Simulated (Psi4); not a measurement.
CH3Cd, charge +1, singlet, at a GFN2-xTB geometry (such geometries of metal compounds can be far from the true shape) (core potentials on Cd).

The Psi4 input:
```
memory 2 GB

molecule {
1 1
  Cd   -0.24990741   -0.15685804   -0.19594938
  C     1.26333355    0.79294976    0.99056455
  H     1.79956127   -0.02050473    1.49205259
  H     0.72593198    1.44551340    1.68777248
  H     1.89006125    1.34647864    0.28235779
}

set basis def2-svp
set scf_type pk
set puream true
set d_convergence 1e-8
set dft_radial_points 99
set dft_spherical_points 590

energy('blyp')
print_variables()
```

What nuclear repulsion energy does Psi4 1.11 with BLYP/def2-SVP give?

51.1119 Eh

Predict the total energy from BLYP/def2-SVP.

-207.2418 Eh

Roughly what does it cost on one core?

roughly 16 core-seconds.
